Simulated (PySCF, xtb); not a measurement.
Ga2(mu-F)2(H)4 (F₂Ga₂H₄), SMILES [F][GaH2].[F][GaH2] (of the two monomers; the molecule is their bridged dimer), neutral, multiplicity 1.

GFN2-xTB (xtb) at its own geometry gives an orbital gap of 6.30 eV and a dipole moment of 0.00 D.

Geometry optimised at B3LYP-D3(BJ)/def2-SVP. The isomer is the one that the SMILES or the coordinates give; other isomers of the formula were not compared.

Q: What does M06-2X/def2-TZVP run with PySCF give? (Estimate from the structure and the level; the computed values follow.)

A: gap 9.78 eV (levels -10.00 and -0.22 eV), dipole 0.00 D.
